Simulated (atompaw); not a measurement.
Cutoff test, Ra, PAW (atompaw)

Ra, PAW, made with atompaw 4.2.0.5 (PBE, scalar-relativistic). Core [Xe] 4f14 5d10, reference 6s2 6p6 6d0 7s2 7p0. Waves: 6s (bound): rc 2.25 bohr; 7s (bound): rc 3.00 bohr; 6p (bound): rc 2.80 bohr; 7p (bound, empty): rc 3.00 bohr; 6d (bound, empty): rc 3.00 bohr; 6d channel at 2.65 Ry: rc 3.00 bohr. Local part: troulliermartins scheme with l = 3 at 0 Ry, radius 2.35 bohr. Core correction: smooth core density matched at 1.60 bohr. Augmentation charge: besselshape compensation charge, radius 3.00 bohr; PAW radius 3.00 bohr; waves and projectors: custom polynom2 7 10 vanderbiltortho.

The pseudo-atom Hamiltonian at the reference potential is diagonalised in spherical Bessel functions j_l(qr) that vanish at 20 bohr, with q² up to the cutoff. All-electron valence levels (Ry): 6s -2.5699, 7s -0.2412, 6p -1.2186, 7p -0.0741, 6d -0.0964.

Problem. How do the lowest levels (Ry) of each channel move with the cutoff, and are there ghosts?

Solution.

```tsv
cutoff (Ry)	s #1	s #2	s #3	p #1	p #2	p #3	p #4	d #1	f #1	f #2	Σ f·Δε (mRy)
8	-2.5689	-0.2408	0.0019	-1.1931	-0.0728	0.0532	0.1967	-0.0921	0.0831	0.1858	155.3
12	-2.5696	-0.2411	0.0016	-1.2148	-0.0737	0.0528	0.1962	-0.0958	0.0830	0.1849	23.8
15	-2.5698	-0.4028	-0.2410	-1.2153	-0.0738	0.0527	0.1961	-0.0959	0.0829	0.1840	20.2
21	-2.5699	-1.7585	-0.2411	-1.2174	-0.0739	0.0526	0.1957	-0.0963	0.0827	0.1819	7.4
30	-2.5699	-2.4777	-0.2412	-1.2180	-0.0740	0.0526	0.1936	-0.0963	0.0823	0.1760	3.3
40	-2.7298	-2.5699	-0.2412	-1.2183	-0.0740	-0.0580	0.0527	-0.0964	0.0820	0.1718	1.3
45	-2.7420	-2.5699	-0.2412	-1.2184	-0.1063	-0.0740	0.0527	-0.0964	0.0820	0.1709	0.9
55	-2.7452	-2.5699	-0.2412	-1.2185	-0.1158	-0.0740	0.0527	-0.0964	0.0820	0.1707	0.4
400	-2.7464	-2.5699	-0.2412	-1.2186	-0.1166	-0.0740	0.0527	-0.0964	0.0820	0.1707	0.0
```

Result: ghost states, extra bound levels that the all-electron valence spectrum of the same l lacks: s at -37.4 eV, p at -1.59 eV (a true bound ghost makes a file unfit for plane-wave use); 10 mRy is reached at 21 Ry and 1 mRy at 45 Ry.

The atompaw run behind this took 19 s of wall time on one thread (processor not recorded).
